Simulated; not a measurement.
Consider the ligand exchange at a B–C bond: `CBCCF` + `NC[SiH3]` → `CBNC[SiH3]` + `CCF`.

Gas-phase electronic energies from the program, PBE0-D4/def2-TZVP geometries. CCSD(T)/CBS adds triple-zeta CCSD(T) − MP2 to the extrapolated MP2 energy (def2 sets, frozen cores). Functionals use def2-TZVPP. B3LYP here is the variant with VWN-RPA as its local correlation; programs differ in this. Each species was taken in one conformer, which may not be the lowest.

`CBCCF`:

```xyz
13

C     0.202    1.637    0.641
B    -0.895    0.607    0.237
C    -0.632   -0.829   -0.323
C     0.796   -1.279   -0.447
F     0.865   -2.566   -0.963
H     0.229    2.381   -0.170
H     1.216    1.250    0.757
H    -0.073    2.210    1.531
H    -2.045    0.947    0.320
H    -1.134   -0.898   -1.299
H    -1.194   -1.533    0.309
H     1.366   -0.631   -1.120
H     1.299   -1.295    0.525
```

`NC[SiH3]`:

Cartesian coordinates in Å:
```
N 0.939 0.044 -1.186
C 0.462 -0.537 0.063
Si -0.885 0.547 0.809
H 0.197 0.082 -1.873
H 1.687 -0.509 -1.587
H 1.290 -0.559 0.781
H 0.096 -1.574 -0.015
H -1.970 0.746 -0.194
H -0.347 1.876 1.195
H -1.467 -0.116 2.008
```

`CBNC[SiH3]`:

Cartesian coordinates in Å:
```
C 0.772 -2.546 0.201
B -0.241 -1.373 -0.039
N 0.179 -0.121 -0.478
C -0.647 1.049 -0.702
Si -0.242 2.445 0.506
H 0.714 -2.895 1.238
H 1.815 -2.290 -0.008
H 0.509 -3.412 -0.416
H -1.421 -1.514 0.149
H 1.165 0.037 -0.633
H -0.550 1.410 -1.734
H -1.693 0.760 -0.573
H -0.552 2.020 1.896
H 1.211 2.760 0.417
H -1.019 3.671 0.175
```

`CCF`:

Z-matrix (Å, degrees):
```
C
C 1 1.504
H 1 1.092 2 110.8
H 1 1.093 2 109.9 3 119.7
H 1 1.091 2 110.8 3 -120.6
F 2 1.386 1 110.1 3 60.3
H 2 1.094 1 111.6 3 179.4
H 2 1.094 1 111.6 3 -58.8
```

```
             level  ΔE (kJ/mol)
             B3LYP       -151.6
SCS-MP2/def2-QZVPP       -149.2
```

Task: What does CCSD(T)/CBS give? (An estimate is asked.)

Result: the program gave: -147.4 kJ/mol. The listed levels differ from it by -4.2, -1.8 kJ/mol.

Largest T1 diagnostic among the species: 0.012.

In def2-TZVPP, CCSD(T) changes the Hartree–Fock value by −4.8 kJ/mol (the triples alone add −1.8 kJ/mol) and MP2 changes it by −6.3 kJ/mol.

CCSD(T)/CBS has its own doubt, a few kJ/mol and more with outer-core shells, so smaller differences from it don't rank the levels.

Wall-clock times of runs on species here (8 to 15 atoms): PBE0-D4/def2-TZVPP single point (4 runs), 1.6 to 2.3 s each on 2 to 4 threads; MP2/def2-QZVPP single point (4 runs), 10 to 23 s each on 2 to 4 threads; PBE0-D4/def2-TZVP relaxation (4 runs), 9.5 to 22 s each on 2 to 4 threads; PBE0-D4/def2-TZVP vibrational analysis (2 runs), 30 to 81 s each on 2 threads; CCSD(T)/def2-TZVPP single point (4 runs), 9.5 s to 3.5 min each on 2 to 4 threads. They ran on various Arm Neoverse and Intel Xeon processors (where recorded). Some hosts were shared with other jobs. The program was a development build.
